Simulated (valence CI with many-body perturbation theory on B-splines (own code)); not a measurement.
# E1 line list for Bk¹⁴⁺

Level of theory: relativistic CI+MBPT: five valence electrons over a frozen Dirac-Fock core [Xe] 4f14 5d10, radial functions for each j: 7 s, 7 p, 7 d, 7 f, 4 g, 2 h, with the one-electron correlation potential Σ1, the two-electron term Σ2, the three-electron term Σ3, Breit, model QED; selected CI, second order for the rest, scaled by the run's own slope (own B-spline code, finite nucleus).

No measured levels were compared; by estimate terms of the open shell hold to a few per cent of their energy, and close levels can change places; configurations with another count of f electrons can be misplaced by thousands of cm⁻¹. Among the levels kept, up to 1600 cm⁻¹ of a level comes from second order outside the variational space, and about a tenth of that is noise between levels of different J, which matters for small intervals. The lowest computed level is not the ground level that NIST lists (°, for many ions itself from theory).

Lines 1 to 50 of 541 in falling wavelength, among levels below 358950 cm⁻¹, chosen from the strongest by gf and those to the six lowest levels. Wavelengths and rates use the calculated energies, so an error of 2000 cm⁻¹ moves a line at 66.80 nm by 1.3 % and its rate by three times that or more. Electric multipoles are in the length gauge, E1 and E2 with the static RPA response of the core. Weak lines are less certain than strong ones. Lines between different terms over intervals too small for the method are left out, as are lines whose strength nearly cancels. Where a level lies close to another of its J and parity, the split of strength between their lines is uncertain. The highest levels of a list are the least certain.

Levels are named by their leading jj configuration (3d3/2^4 stands for four electrons in 3d with j = 3/2), which in mixed levels can hold well under half, so a name can repeat and another be missing. Letters in brackets count levels of one name in rising energy.

```tsv
λ vac (nm)	Upper	Lower	A (s⁻¹)	S (a.u.)
66.80	(5f5/2^2 5f7/2 6s 6p1/2) J=13/2 [e]	(5f7/2 6s^2 6p1/2 6p3/2) J=11/2	2.01e+07	4.14e-02
57.24	(5f5/2^3 6s 6p1/2) J=3/2 [a]	(5f5/2^2 5f7/2 6s^2) J=5/2 [a]	7.03e+07	2.60e-02
57.16	(5f5/2^2 5f7/2 6s 6p1/2) J=11/2 [c]	(5f5/2 5f7/2^2 6s^2) J=11/2 [b]	2.31e+07	2.56e-02
56.76	(5f5/2^2 5f7/2 6s 6p1/2) J=13/2 [a]	(5f5/2^2 5f7/2 6s^2) J=15/2 [a]	1.87e+07	2.36e-02
56.31	(5f5/2^2 5f7/2 6s 6p1/2) J=5/2 [b]	(5f5/2 5f7/2^2 6s^2) J=3/2 [a]	4.03e+07	2.13e-02
56.17	(5f5/2^2 5f7/2 6s 6p1/2) J=9/2 [a]	(5f5/2^2 5f7/2 6s^2) J=7/2 [a]	5.65e+07	4.94e-02
55.91	(5f5/2^2 5f7/2 6s 6p1/2) J=7/2 [b]	(5f5/2 5f7/2^2 6s^2) J=9/2 [a]	2.68e+07	1.85e-02
55.32	(5f5/2 5f7/2 6s 6p1/2^2) J=11/2 [b]	(5f5/2^2 5f7/2 6s^2) J=11/2 [a]	4.87e+07	4.88e-02
55.30	(5f5/2^3 6s 6p1/2) J=7/2	(5f5/2^2 5f7/2 6s^2) J=9/2	3.36e+07	2.24e-02
55.17	(5f5/2 5f7/2 6s 6p1/2^2) J=9/2 [b]	(5f5/2^3 6s^2) J=9/2	1.50e+08	1.25e-01
55.16	(5f5/2^2 5f7/2 6s 6p1/2) J=5/2 [a]	(5f5/2^2 5f7/2 6s^2) J=7/2 [a]	6.72e+07	3.34e-02
55.07	(5f5/2^2 5f7/2 6s 6p1/2) J=3/2 [b]	(5f5/2^2 5f7/2 6s^2) J=1/2	6.71e+07	2.21e-02
54.87	(5f5/2^3 6s 6p1/2) J=9/2	(5f5/2^3 6s^2) J=9/2	1.54e+08	1.26e-01
54.83	(5f5/2 5f7/2 6s 6p1/2^2) J=11/2 [c]	(5f5/2^2 5f7/2 6s^2) J=11/2 [a]	4.10e+07	4.00e-02
54.81	(5f5/2^2 5f7/2 6s 6p1/2) J=5/2 [a]	(5f5/2^2 5f7/2 6s^2) J=5/2 [a]	5.46e+07	2.66e-02
54.81	(5f5/2^2 5f7/2 6s 6p1/2) J=13/2 [b]	(5f5/2 5f7/2^2 6s^2) J=13/2 [b]	5.37e+07	6.11e-02
54.75	(5f5/2^2 5f7/2 6s 6p1/2) J=5/2 [g]	(5f5/2 5f7/2^2 6s^2) J=5/2 [b]	4.20e+07	2.04e-02
54.68	(5f5/2^2 5f7/2 6s 6p1/2) J=13/2 [b]	(5f5/2 5f7/2^2 6s^2) J=11/2 [a]	4.31e+07	4.86e-02
54.60	(5f5/2^2 5f7/2 6s 6p1/2) J=13/2 [c]	(5f5/2^2 5f7/2 6s^2) J=15/2 [b]	3.69e+07	4.15e-02
54.55	(5f5/2^2 5f7/2 6s 6p1/2) J=11/2 [a]	(5f5/2 5f7/2^2 6s^2) J=13/2 [b]	3.20e+07	3.08e-02
54.51	(5f5/2^2 5f7/2 6s 6p1/2) J=7/2 [c]	(5f5/2 5f7/2^2 6s^2) J=9/2 [b]	4.64e+07	2.97e-02
54.35	(5f5/2^2 5f7/2 6s 6p1/2) J=3/2 [a]	(5f5/2^2 5f7/2 6s^2) J=3/2 [a]	6.69e+07	2.12e-02
54.34	(5f5/2^2 5f7/2 6s 6p1/2) J=1/2 [a]	(5f5/2^2 5f7/2 6s^2) J=3/2 [b]	1.22e+08	1.93e-02
54.28	(5f5/2^3 6s 6p1/2) J=5/2 [a]	(5f5/2^3 6s^2) J=5/2	8.49e+07	4.02e-02
54.28	(5f5/2^2 5f7/2 6s 6p1/2) J=9/2 [b]	(5f5/2^2 5f7/2 6s^2) J=7/2 [a]	4.94e+07	3.90e-02
54.26	(5f7/2^2 6s 6p1/2^2) J=11/2	(5f5/2^2 5f7/2 6s^2) J=9/2	3.05e+07	2.89e-02
54.22	(5f5/2^2 5f7/2 6s 6p1/2) J=11/2 [d]	(5f5/2 5f7/2^2 6s^2) J=9/2 [c]	3.63e+07	3.43e-02
54.18	(5f5/2^2 5f7/2 6s 6p1/2) J=7/2 [c]	(5f5/2^2 5f7/2 6s^2) J=5/2 [b]	8.73e+07	5.48e-02
54.05	(5f5/2^2 5f7/2 6s 6p1/2) J=11/2 [b]	(5f5/2 5f7/2^2 6s^2) J=9/2 [b]	7.52e+07	7.03e-02
54.00	(5f5/2^3 6s 6p1/2) J=11/2	(5f5/2^2 5f7/2 6s^2) J=9/2	2.22e+08	2.07e-01
53.96	(5f5/2^2 5f7/2 6s 6p1/2) J=15/2 [b]	(5f7/2^3 6s^2) J=15/2	3.23e+07	4.01e-02
53.91	(5f5/2^3 6s 6p1/2) J=3/2 [a]	(5f5/2^3 6s^2) J=3/2	1.08e+08	3.34e-02
53.81	(5f5/2 5f7/2^2 6s 6p1/2) J=15/2 [b]	(5f5/2^2 5f7/2 6s^2) J=15/2 [b]	6.56e+07	8.07e-02
53.77	(5f5/2 5f7/2^2 6s 6p1/2) J=9/2	(5f5/2 5f7/2^2 6s^2) J=9/2 [a]	4.00e+07	3.07e-02
53.74	(5f5/2^2 5f7/2 6s 6p1/2) J=11/2 [e]	(5f5/2 5f7/2^2 6s^2) J=13/2 [c]	4.07e+07	3.74e-02
53.73	(5f5/2^2 5f7/2 6s 6p1/2) J=7/2 [a]	(5f5/2^2 5f7/2 6s^2) J=5/2 [a]	2.10e+08	1.29e-01
53.60	(5f5/2^3 6s 6p1/2) J=11/2	(5f5/2 5f7/2^2 6s^2) J=13/2 [a]	1.01e+08	9.24e-02
53.43	(5f5/2 5f7/2^2 6s 6p1/2) J=7/2 [a]	(5f5/2 5f7/2^2 6s^2) J=9/2 [b]	3.84e+07	2.31e-02
53.36	(5f5/2^2 5f7/2 6s 6p1/2) J=5/2 [c]	(5f5/2 5f7/2^2 6s^2) J=7/2 [a]	4.05e+07	1.82e-02
53.33	(5f5/2^3 6s 6p1/2) J=5/2 [b]	(5f5/2^2 5f7/2 6s^2) J=7/2 [b]	6.68e+07	3.00e-02
53.32	(5f5/2^2 5f7/2 6s 6p1/2) J=15/2 [b]	(5f5/2 5f7/2^2 6s^2) J=13/2 [c]	3.20e+07	3.83e-02
53.27	(5f5/2^2 5f7/2 6s 6p1/2) J=5/2 [b]	(5f5/2^2 5f7/2 6s^2) J=3/2 [b]	9.52e+07	4.26e-02
53.15	(5f5/2^2 5f7/2 6s 6p1/2) J=5/2 [e]	(5f5/2 5f7/2^2 6s^2) J=3/2 [a]	4.47e+07	1.99e-02
53.15	(5f5/2^3 6s 6p1/2) J=5/2 [b]	(5f5/2^2 5f7/2 6s^2) J=3/2 [a]	1.92e+08	8.53e-02
53.10	(5f5/2^2 5f7/2 6s 6p1/2) J=13/2 [c]	(5f5/2 5f7/2^2 6s^2) J=13/2 [b]	1.05e+08	1.09e-01
53.09	(5f5/2 5f7/2^2 6s 6p1/2) J=7/2 [b]	(5f5/2 5f7/2^2 6s^2) J=7/2 [b]	2.94e+08	1.74e-01
53.01	(5f5/2^2 5f7/2 6s 6p1/2) J=15/2 [a]	(5f5/2^2 5f7/2 6s^2) J=15/2 [b]	4.34e+07	5.10e-02
52.95	(5f5/2^2 5f7/2 6s 6p1/2) J=7/2 [c]	(5f5/2 5f7/2^2 6s^2) J=9/2 [a]	5.18e+07	3.03e-02
52.79	(5f7/2^2 6s 6p1/2^2) J=13/2 [b]	(5f5/2^2 5f7/2 6s^2) J=11/2 [a]	3.82e+07	3.89e-02
52.66	(5f5/2^2 5f7/2 6s 6p1/2) J=11/2 [c]	(5f5/2 5f7/2^2 6s^2) J=11/2 [a]	1.14e+08	9.84e-02
```

Timing: the calculation behind this took 22 min of wall time on one thread of Intel Xeon at 2.3 GHz. The host was shared with other jobs.
